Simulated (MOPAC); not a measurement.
MOPAC input (PM6):

```
PM6 1SCF CHARGE=-1 GEO-OK AUX(PRECISION=9) THREADS=1
C4H5

C     1.54950300 1    0.03541400 1   -0.03666900 1
C     0.07274300 1    0.11773600 1    0.06451600 1
C    -0.96170200 1    0.80437000 1    0.49431800 1
C    -1.13702000 1   -0.61306400 1   -0.30811000 1
H     1.94832700 1   -0.87013100 1    0.44491600 1
H     1.89228500 1    0.00110100 1   -1.08181000 1
H     2.02253800 1    0.90412700 1    0.44170100 1
H    -1.47315800 1   -1.50156500 1    0.24513700 1
H    -1.53113500 1   -0.60026800 1   -1.33427500 1
```

From the output:

```
                                                       MOPAC v23.2.5 Linux

          FINAL HEAT OF FORMATION =         85.49601 KCAL/MOL =     357.71531 KJ/MOL

          COSMO AREA              =        103.35 SQUARE ANGSTROMS
          COSMO VOLUME            =         86.81 CUBIC ANGSTROMS

          IONIZATION POTENTIAL    =          2.525705 EV
          HOMO LUMO ENERGIES (EV) =         -2.526  8.724
          NO. OF FILLED LEVELS    =         11
          MOLECULAR WEIGHT        =         53.0835         POINT GROUP:  Cs

          MOLECULAR DIMENSIONS (Angstroms)

            Atom       Atom       Distance
            H     9    H     7     4.24805
            H     6    C     3     3.03138
            C     3    H     8     1.73476

          SCF CALCULATIONS        =          1

   ATOM   CHEMICAL          X               Y               Z
  NUMBER   SYMBOL      (ANGSTROMS)     (ANGSTROMS)     (ANGSTROMS)

     1       C          1.54950300  *   0.03541400  *  -0.03666900  *
     2       C          0.07274300  *   0.11773600  *   0.06451600  *
     3       C         -0.96170200  *   0.80437000  *   0.49431800  *
     4       C         -1.13702000  *  -0.61306400  *  -0.30811000  *
     5       H          1.94832700  *  -0.87013100  *   0.44491600  *
     6       H          1.89228500  *   0.00110100  *  -1.08181000  *
     7       H          2.02253800  *   0.90412700  *   0.44170100  *
     8       H         -1.47315800  *  -1.50156500  *   0.24513700  *
     9       H         -1.53113500  *  -0.60026800  *  -1.33427500  *

                             CARTESIAN COORDINATES

   1    C        1.549503000     0.035414000    -0.036669000
   2    C        0.072743000     0.117736000     0.064516000
   3    C       -0.961702000     0.804370000     0.494318000
   4    C       -1.137020000    -0.613064000    -0.308110000
   5    H        1.948327000    -0.870131000     0.444916000
   6    H        1.892285000     0.001101000    -1.081810000
   7    H        2.022538000     0.904127000     0.441701000
   8    H       -1.473158000    -1.501565000     0.245137000
   9    H       -1.531135000    -0.600268000    -1.334275000

           Empirical Formula: C4 H5  =     9 atoms

      MOLECULAR POINT GROUP   :   Cs

                  EIGENVALUES
 -21.94249 -19.94450 -13.85977 -10.24229  -9.37859  -9.23477  -7.98753  -6.48503
  -3.88695  -2.58883  -2.52570   8.72353   9.87952  10.44375  10.59502  10.64252
  11.45421  11.57442  12.08089  12.59133  13.87838

              NET ATOMIC CHARGES AND DIPOLE CONTRIBUTIONS

  ATOM NO.   TYPE          CHARGE      No. of ELECS.   s-Pop       p-Pop
    1          C          -0.349611        4.3496     1.06357     3.28604
    2          C          -0.356006        4.3560     1.06127     3.29473
    3          C          -0.196343        4.1963     1.57885     2.61749
    4          C          -0.581386        4.5814     1.06567     3.51572
    5          H           0.095837        0.9042     0.90416
    6          H           0.095836        0.9042     0.90416
    7          H           0.105098        0.8949     0.89490
    8          H           0.093288        0.9067     0.90671
    9          H           0.093288        0.9067     0.90671
 DIPOLE           X         Y         Z       TOTAL
 POINT-CHG.     2.541    -0.007    -0.097     2.543
 HYBRID         1.226    -1.766    -1.053     2.393
 SUM            3.767    -1.773    -1.150     4.319

          ATOMIC ORBITAL ELECTRON POPULATIONS

     Atom    s        px        py        pz
    1  C   1.06357   1.07460   1.10592   1.10552
    2  C   1.06127   0.88392   1.14175   1.26907
    3  C   1.57885   1.00027   0.88178   0.73544
    4  C   1.06567   1.24129   1.15235   1.12208
    5  H   0.90416
    6  H   0.90416
    7  H   0.89490
    8  H   0.90671
    9  H   0.90671

 **********************
 *                    *
 * JOB ENDED NORMALLY *
 *                    *
 **********************

 == MOPAC DONE ==
```

The dipole moment of an ion depends on the origin.

The geometry given is a B3LYP-D3(BJ)/def2-TZVP minimum.
